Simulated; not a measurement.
The gradient vanishes at this geometry of WF4.

```xyz
5

W      0.0914    -0.0003     0.0669
F      0.1236    -0.0026     1.9186
F      1.8664    -0.0030    -0.4613
F     -1.0392     1.2458    -0.7594
F     -1.0422    -1.2400    -0.7647
```
Charge 0, spin multiplicity 3.

**Question.** A frequency calculation with PBE0/def2-TZVP with def2 ECPs, unrestricted follows. What does it show?

**Answer.** Minimum. Modes (cm⁻¹): 57, 124, 129, 161, 226, 642, 685, 696, 710. No other multiplicity that converged ends lower. At this point <S²> = 2.00. Spin–orbit coupling is left out, which matters for heavy atoms.
